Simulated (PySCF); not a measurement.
Orbital gap (eV) of eight compounds of closed-shell metals: PBE beside M06-2X, computed with PySCF for isolated molecules in the bases named; differences from unrounded values. The eight are the first of their class met in an unordered collection, after screening for sound electronic states; none was chosen by its value. Each molecule has one DFT geometry for both levels.

| molecule | basis | M06-2X | PBE | difference |
|---|---|---|---|---|
| Ga(AsH2)(F)2 (AsF₂GaH₂), SMILES [F][Ga]([F])[AsH2] | def2-TZVP | 8.74 | 5.08 | -3.67 |
| Al(F)2(Me)(SH2) (CH5AlF2S), SMILES S.[F][Al]([CH3])[F] (of its parts, which are bonded in the computed structure), neutral, multiplicity 1 | def2-TZVP | 9.83 | 5.31 | -4.53 |
| Al(H)(Cl)2(MeCN) (C₂H₄AlCl₂N), SMILES CC#N.[Cl][AlH][Cl] (of its parts, which are bonded in the computed structure), neutral, multiplicity 1 | def2-TZVP | 8.86 | 4.23 | -4.63 |
| Al(Me)(OH)(SeH) (CH5AlOSe), SMILES [CH3][Al]([OH])[SeH] | def2-TZVP | 8.67 | … | … |
| Al(Cl)(F)(OSiH3) (AlClFH₃OSi), SMILES [F][Al]([Cl])[O][SiH3] | def2-TZVP | 9.80 | 5.51 | -4.29 |
| Al(Cl)(F)(SMe) (CH₃AlClFS), SMILES C[S][Al]([F])[Cl] | def2-TZVP | 8.38 | 4.60 | -3.78 |
| Be(Et)(SiH3) (C2H8BeSi), SMILES C[CH2][Be][SiH3] | def2-TZVP | 8.21 | … | … |
| Al(SiH3)3 (AlH₉Si₃), SMILES [SiH3][Al]([SiH3])[SiH3] | def2-TZVP | 6.26 | … | … |

Q: What belongs in the gaps? (Estimate from the structure and the level; the computed values follow.)

A: 
- Be(Et)(SiH3) (C2H8BeSi), SMILES C[CH2][Be][SiH3], PBE: 4.44
- Be(Et)(SiH3) (C2H8BeSi), SMILES C[CH2][Be][SiH3], difference: -3.77
- Al(Me)(OH)(SeH) (CH5AlOSe), SMILES [CH3][Al]([OH])[SeH], PBE: 5.03
- Al(Me)(OH)(SeH) (CH5AlOSe), SMILES [CH3][Al]([OH])[SeH], difference: -3.64
- Al(SiH3)3 (AlH₉Si₃), SMILES [SiH3][Al]([SiH3])[SiH3], PBE: 2.96
- Al(SiH3)3 (AlH₉Si₃), SMILES [SiH3][Al]([SiH3])[SiH3], difference: -3.31

PBE lies below M06-2X in 8 and above it in 0 of the eight; the mean signed difference is -3.95 and the largest -4.63 eV.
